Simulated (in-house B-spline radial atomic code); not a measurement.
# Pa38+: [He] 2s2 (2p1/2)1 (2p3/2)4 3s2 3p6 3d10 4s2 4p6 4d10 4f8 (with a hole in an inner shell)

Method: Dirac-Hartree-Fock, average of the jj configuration, Fermi nucleus of rms radius 5.69952 fm. Calculated with a radial B-spline atomic code at the basis-set limit.

Effective charges: Z_r = [3n² - l(l+1)]/(2<r>) from the radius, Z_e = n√(-2ε) from the energy, and Slater's rules. Values are occupation-weighted means over j. An effective charge above Z reflects the relativistic contraction of the inner shells.

| shell | electrons | ε (eV) | <r> (bohr) | Z_r | Z_e | Slater |
| --- | --- | --- | --- | --- | --- | --- |
| 1s | 2 | -115400 | 0.01387 | 108.17 | 92.10 | 90.70 |
| 2s | 2 | -22985 | 0.05723 | 104.83 | 82.20 | 87.20 |
| 2p | 5 | -19328 | 0.05441 | 91.90 | 75.38 | 87.20 |
| 3s | 2 | -6938 | 0.1478 | 91.31 | 67.74 | 80.60 |
| 3p | 6 | -6012.6 | 0.1505 | 83.08 | 63.07 | 80.60 |
| 3d | 10 | -5068.3 | 0.1377 | 76.24 | 57.90 | 70.85 |
| 4s | 2 | -2748 | 0.3131 | 76.64 | 56.85 | 64.25 |
| 4p | 6 | -2421.8 | 0.3295 | 69.81 | 53.37 | 64.25 |
| 4d | 10 | -2050.4 | 0.3359 | 62.52 | 49.10 | 52.85 |
| 4f | 8 | -1698.9 | 0.3175 | 56.69 | 44.70 | 43.55 |

The least bound orbital is 4f7/2 at -1693 eV, while the most diffuse is 4d5/2 (<r> = 0.3393 bohr against 0.3192 bohr): energy order and size order differ. The part-filled 2p shell lies below the filled 4d shell in orbital energy.

For the 1s electron the small component carries 12.4 % of the norm, the zero-frequency Breit interaction raises the level by 461.6 eV, self-energy by 335.2 eV, and vacuum polarisation lowers it by 82.29 eV.

Cost: the run behind this took 0.71 s of wall time on one thread (processor not recorded).
